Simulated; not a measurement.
Start from `[CH3][In]([F])[SeH]` and change one atom or group to get `[CH3][In]([F])[I]`.

PBE0-D4/def2-TZVP geometries, multiplicity 1. Each molecule was computed in one conformer, which needn't be the lowest.

Elements past krypton have def2 core potentials. Scalar relativity is left out up to krypton.

| property | `[CH3][In]([F])[SeH]` |
| --- | --- |
| LUMO energy (PBE0/def2-TZVPP) / eV | -1.30 |
| LUMO energy (PBE/def2-TZVPP) / eV | -2.14 |
| HOMO energy (PBE/def2-TZVPP) / eV | -6.19 |
| HOMO–LUMO gap (B3LYP/def2-TZVPP) / eV | 5.47 |
| HOMO energy (PBE0/def2-TZVPP) / eV | -7.32 |
| HOMO–LUMO gap (PBE0/def2-TZVPP) / eV | 6.02 |

Problem. Give the same properties after the change, and the shifts. (Estimate.)

Solution. Computed: 
```tsv
property	`[CH3][In]([F])[I]`	shift
LUMO energy (PBE0/def2-TZVPP) / eV	-1.78	-0.48
LUMO energy (PBE/def2-TZVPP) / eV	-2.62	-0.48
HOMO energy (PBE/def2-TZVPP) / eV	-6.56	-0.37
HOMO–LUMO gap (B3LYP/def2-TZVPP) / eV	5.37	-0.10
HOMO energy (PBE0/def2-TZVPP) / eV	-7.71	-0.39
HOMO–LUMO gap (PBE0/def2-TZVPP) / eV	5.93	-0.09
```

With PBE0 the HOMO falls by 0.39 eV and the LUMO falls by 0.48 eV, so the gap narrows by about 0.09 eV. PBE moves the HOMO by -0.37 eV and ωB97M-V by -0.37 eV.

B3LYP here is the variant with VWN-RPA as its local correlation; programs differ in this.

Spin–orbit coupling is left out; it splits and shifts lone-pair levels of the heavy atoms by tenths of an eV.

Positive LUMOs are unbound, so they and the gaps depend on the basis.

Wall times of runs on species here (7 to 8 atoms): PBE0-D4/def2-TZVPP single point (2 runs), 2.7 to 3.3 s each; B97M-V/def2-TZVPP single point (2 runs), 9 s each; wB97M-V/def2-TZVPP single point (2 runs), 11 to 12 s each; PBE0-D4/def2-TZVP relaxation (2 runs), 29 to 33 s each; PBE0-D4/def2-TZVP vibrational analysis (2 runs), 1.7 to 1.9 min each. They ran on 4 threads (processor not recorded). The program was a development build.
